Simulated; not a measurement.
Cost and result for the atomization energy of `FC/C=C\Br` (9 atoms, 8 bonds).

Z-matrix (Å, degrees):
```
C
C 1 1.485
F 1 1.383 2 109.6
H 1 1.096 2 110.8 3 118.4
H 1 1.092 2 111.6 3 -120.3
C 2 1.322 1 126.9 3 144.3
H 2 1.087 1 115.7 3 -36.7
Br 6 1.882 2 124.1 1 -0.2
H 6 1.081 2 123.3 1 178.9
```

Total charge 0; spin multiplicity 1. Correlated methods include outer-core shells of Br, which these sets cover unevenly. Scalar relativity is left out up to krypton. The geometry is a stationary point of PBE0-D4/def2-TZVP. It is one conformer, not always the lowest. Program: an electronic-structure code. All runs use 4 threads of a server CPU on a shared host. Times are those of one run each, without the atoms' runs, and a repeat can differ threefold. Electronic energies, without spin–orbit coupling; frozen cores. CCSD(T)/CBS adds CCSD(T) − MP2 in def2-TZVPP to the MP2 limit, and its time is that of the two runs behind it. T1 = 0.010. With those shells the extrapolation isn't a true limit. B3LYP takes the VWN-RPA correlation (the form of Gaussian; ORCA's B3LYP/G).

CCSD(T)/CBS is a level of theory with its own doubt, some kJ/mol a heavy atom from the limit and from the frozen cores, so smaller differences don't rank the functionals.

| level | functions | wall time |
| --- | --- | --- |
| PBE-D4/def2-TZVPP (with forces) | 228 | 1.1 s |
| PBE0-D4/def2-TZVPP | 228 | 1.3 s |
| r2SCAN-D4/def2-TZVPP (with forces) | 228 | 1.9 s |
| B3LYP-D4/def2-TZVPP (with forces) | 228 | 1.9 s |
| B2PLYP/def2-TZVPP | 228 | 2.3 s |
| ωB97X-V/def2-TZVPP | 228 | 2.9 s |
| ωB97M-V/def2-TZVPP (with forces) | 228 | 4.1 s |
| MP2/def2-QZVPP | 437 | 9 s |
| CCSD(T)/def2-TZVPP | 228 | 59 s |
| CCSD(T)/CBS(def2) | – | 68 s |

Task: What atomization energy does each give, and how far from CCSD(T)/CBS? (Best estimate.)

Result: Computed: 
```tsv
level	atomization (kcal/mol)	difference from CCSD(T)/CBS	per bond
PBE-D4/def2-TZVPP (with forces)	863.0	28.9	3.6
PBE0-D4/def2-TZVPP	842.5	8.4	1.1
r2SCAN-D4/def2-TZVPP (with forces)	838.3	4.2	0.5
B3LYP-D4/def2-TZVPP (with forces)	832.7	-1.4	-0.2
B2PLYP/def2-TZVPP	825.4	-8.7	-1.1
ωB97X-V/def2-TZVPP	833.3	-0.8	-0.1
ωB97M-V/def2-TZVPP (with forces)	834.4	0.3	0.0
MP2/def2-QZVPP	845.9	11.8	1.5
CCSD(T)/def2-TZVPP	812.5	-21.6	-2.7
CCSD(T)/CBS(def2)	834.1	0.0	0.0
```

From PBE to PBE0 (25 % exact exchange), in def2-TZVPP and without D4, the atomization energy moves by −19.8 kcal/mol: exact exchange takes away binding that semilocal exchange gives to molecules. The D4 term adds +6.8 kcal/mol with B3LYP and +3.6 kcal/mol with PBE0; it sums over pairs of atoms, weighted by their polarisabilities, and B3LYP, whose exchange is more repulsive, gets the larger term. In def2-TZVPP, CCSD(T) changes the Hartree–Fock value by +212.5 kcal/mol (the triples alone add +15.3 kcal/mol) and MP2 changes it by +233.3 kcal/mol; breaking electron pairs costs correlation energy, which Hartree–Fock lacks.

Hardware for the timed runs behind this: 2 to 4 threads of Arm Neoverse V2 (where recorded). Some machines were shared with other jobs. The program was a development build.
